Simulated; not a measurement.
The numbers below are computed, except where a source is named.
Bk III, configuration [Rn] 5f(up 5, down 4) (spins set by hand, not the high-spin state).

Code: a radial shooting solver on a logarithmic mesh with Libxc functionals. Model: non-relativistic Kohn-Sham, r2SCAN, spin-polarised, spherical densities, point nucleus; meta-GGA in the generalised Kohn-Sham scheme; relativity is left out, which matters for an element this heavy.

Energy parts (eV):
| part | energy |
|---|---|
| total | -791973.67 |
| kinetic | 791822.41 |
| electron-nucleus | -1878016.38 |
| Hartree | 307154.95 |
| exchange-correlation | -12934.65 |

Orbitals (lengths in bohr, moments of r in powers of bohr; <r^-3> diverges for s and p1/2):
| orbital | occ. | eigenvalue (eV) | <r^4> | <r^-3> | <r> | <r^2> |
|---|---|---|---|---|---|---|
| 1s up | 1 | -112249.2 | 2.651e-07 | - | 0.01559 | 0.0003245 |
| 1s down | 1 | -112249.2 | 2.651e-07 | - | 0.01559 | 0.0003245 |
| 2s up | 1 | -19720.53 | 0.00004111 | - | 0.06509 | 0.004961 |
| 2s down | 1 | -19720.52 | 0.00004111 | - | 0.06509 | 0.004961 |
| 2p up | 3 | -19107.87 | 0.00002541 | 33190 | 0.05486 | 0.003639 |
| 2p down | 3 | -19107.87 | 0.00002541 | 33190 | 0.05486 | 0.003639 |
| 3s up | 1 | -5073.953 | 0.001299 | - | 0.1613 | 0.02963 |
| 3s down | 1 | -5073.689 | 0.001299 | - | 0.1613 | 0.02963 |
| 3p up | 3 | -4771.510 | 0.001122 | 7615 | 0.1528 | 0.02697 |
| 3p down | 3 | -4771.273 | 0.001122 | 7616 | 0.1528 | 0.02697 |
| 3d up | 5 | -4207.138 | 0.0007087 | 1391 | 0.1322 | 0.02032 |
| 3d down | 5 | -4206.973 | 0.0007086 | 1391 | 0.1322 | 0.02032 |
| 4s up | 1 | -1328.673 | 0.02399 | - | 0.3404 | 0.1303 |
| 4s down | 1 | -1328.639 | 0.02399 | - | 0.3404 | 0.1303 |
| 4p up | 3 | -1185.601 | 0.02443 | 2023 | 0.3391 | 0.1301 |
| 4p down | 3 | -1185.554 | 0.02442 | 2023 | 0.3391 | 0.1301 |
| 4d up | 5 | -918.6372 | 0.02474 | 341.6 | 0.3336 | 0.1276 |
| 4d down | 5 | -918.5547 | 0.02473 | 341.6 | 0.3336 | 0.1276 |
| 4f up | 7 | -547.9395 | 0.02344 | 90.46 | 0.3167 | 0.1164 |
| 4f down | 7 | -547.7648 | 0.02343 | 90.45 | 0.3167 | 0.1164 |
| 5s up | 1 | -300.1469 | 0.4054 | - | 0.6953 | 0.5392 |
| 5s down | 1 | -299.3773 | 0.4046 | - | 0.6949 | 0.5386 |
| 5p up | 3 | -242.6796 | 0.4833 | 495.6 | 0.7215 | 0.5833 |
| 5p down | 3 | -241.8699 | 0.4824 | 496.7 | 0.7211 | 0.5826 |
| 5d up | 5 | -141.2563 | 0.7615 | 71.09 | 0.7924 | 0.7121 |
| 5d down | 5 | -140.3791 | 0.7610 | 71.24 | 0.7920 | 0.7115 |
| 5f up | 5 | -24.1197 | 4.567 | 10.28 | 1.111 | 1.494 |
| 5f down | 4 | -23.2907 | 4.757 | 10.22 | 1.117 | 1.515 |
| 6s up | 1 | -51.0961 | 11.28 | - | 1.582 | 2.795 |
| 6s down | 1 | -50.6343 | 11.49 | - | 1.589 | 2.819 |
| 6p up | 3 | -35.3640 | 18.57 | 72.47 | 1.774 | 3.533 |
| 6p down | 3 | -35.0273 | 18.94 | 71.20 | 1.783 | 3.567 |

The highest occupied level is 5f down at -23.291 eV. The density falls to 0.001 e/bohr^3 at r = 3.61 bohr. Virial ratio -V/T = 2.00019. The electron density at the nucleus is 6.599e+05 e/bohr^3. Summed over all electrons, <r^2> = 56.55 bohr^2, which gives a Langevin (diamagnetic) susceptibility term of -44.8 x 10^-6 cm^3/mol. Spin moment in Bohr magnetons: 1.

The calculation behind this took 0.22 s of wall time on one thread (processor not recorded).
